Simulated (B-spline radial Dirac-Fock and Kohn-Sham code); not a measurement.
**Successive ionisation energies of californium: Dirac-Fock against NIST**

Method: Dirac-Fock energy differences between relaxed states, corrected for Breit and QED terms. Computed with a radial finite-basis atomic code. Each value is the difference of the configuration-average energies of two neighbouring ions in their tabulated ground configurations. No correlation. NIST's values refer to the lowest levels; many for high charge states are themselves semi-empirical or theoretical. Where a p, d or f shell is open in either ion the computed value averages over both j values and all terms, while the table refers to the lowest levels; that difference holds spin-orbit splitting (largest in heavy or highly charged ions), term energies where several electrons share open shells, and correlation, and it can reach 10 % or more.

```
  ion  configuration  computed (eV)    NIST (eV)         kind  NIST − computed (eV)
Cf⁸⁵⁺   [Ne] 3s2 3p1        12683.8  13660 ± 220  theoretical               +976.21
Cf⁸⁶⁺       [Ne] 3s2        14082.5  14080 ± 240  theoretical                 -2.54
Cf⁸⁷⁺       [Ne] 3s1        14279.5  14280 ± 250  theoretical                 +0.54
Cf⁸⁸⁺   [He] 2s2 2p6        30816.6  29000 ± 300  theoretical              -1816.60
Cf⁸⁹⁺   [He] 2s2 2p5        31320.3  29500 ± 300  theoretical              -1820.27
Cf⁹⁰⁺   [He] 2s2 2p4        31827.9  30000 ± 300  theoretical              -1827.90
Cf⁹¹⁺   [He] 2s2 2p3        32339.5  30500 ± 300  theoretical              -1839.50
Cf⁹²⁺   [He] 2s2 2p2        32855.1  36500 ± 400  theoretical              +3644.90
Cf⁹³⁺   [He] 2s2 2p1        33374.7  37100 ± 400  theoretical              +3725.31
Cf⁹⁴⁺       [He] 2s2        37930.0  37900 ± 400  theoretical                -30.01
Cf⁹⁵⁺       [He] 2s1        38442.4  38443.5 ± 1  theoretical                 +1.14
Cf⁹⁶⁺            1s2       150583.1   150593 ± 5  theoretical                 +9.95
Cf⁹⁷⁺            1s1       153122.6   153124 ± 5  theoretical                 +1.41
```

Task: Where in this range is the largest relative jump, and why?

Result: From Cf⁹⁵⁺ (38442.4 eV) to Cf⁹⁶⁺ (150583.1 eV), a factor of 3.92. The configuration goes from [He] 2s1 to 1s2, so the next electron comes out of a deeper subshell.
